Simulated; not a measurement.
Reactions of `C=C[Si](O)([SiH3])[SiH3]`.

Gas-phase electronic energies from the program, PBE0-D4/def2-TZVP geometries. CCSD(T)/CBS adds triple-zeta CCSD(T) − MP2 to the extrapolated MP2 energy (def2 sets, frozen cores). One conformer a species, not always the lowest.

Question: Order these by ΔE at CCSD(T)/CBS, lowest first. (An estimate is asked.)
A. `C=C[Si](O)([SiH3])[SiH3]` + `CC(C)S` → `O[Si]([SiH3])([SiH3])S` + `C=CC(C)C`
B. `C=C[Si](O)([SiH3])[SiH3]` + `CO[SiH](O)S` → `C=C[Si](O)(O)[SiH3]` + `CO[SiH]([SiH3])S`
C. `C=C[Si](O)([SiH3])[SiH3]` + `CCC(C)N` → `N[Si](O)([SiH3])[SiH3]` + `C=CC(C)CC`
D. `C=C[Si](O)([SiH3])[SiH3]` + `B[SiH2]N` → `B[SiH2][SiH3]` + `C=C[Si](N)(O)[SiH3]`

Answer: C (-22.2 kcal/mol), A (-20.0 kcal/mol), D (-9.3 kcal/mol), B (-1.1 kcal/mol).

Largest T1 diagnostic: 0.014, for `B[SiH2][SiH3]`.

Wall times of runs on species here: PBE0-D4/def2-TZVP vibrational analysis (6 runs), 73 s to 10 min each. They ran on 2 to 4 threads of Arm Neoverse V1 or Intel Xeon Platinum 8375C (where recorded), plus one NVIDIA H100 GPU for one of the runs. Some shared hosts and GPUs; development build.
